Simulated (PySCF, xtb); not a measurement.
Constitutional and geometric isomers with formula C2H8B2. Isolated molecules, 0 K electronic values unless said otherwise. One relaxed conformer stands for each flexible species; it need not be the lowest. Strings in code marks are SMILES.

Quantity: electronic energy of isomers of C2H8B2 relative to `BCBC`, in eV.

Level 1: PBE-D3(BJ)/def2-TZVP // B3LYP-D3(BJ)/def2-TZVP (PySCF)
Level 2: ωB97X-D3(BJ)/def2-TZVP // B3LYP-D3(BJ)/def2-TZVP (PySCF)
Level 3: GFN2-xTB (xtb)

```json
[
 {"species": "`BCCB`", "level 1": "0.89", "level 2": "0.81", "level 3": "0.192"},
 {"species": "`BB(C)C`", "level 1": "0.286", "level 2": "0.319", "level 3": "0.50"},
 {"species": "`CBBC` (C–B–B–C torsion 90°)", "level 1": "0.251", "level 2": "0.310", "level 3": "0.50"}
]
```
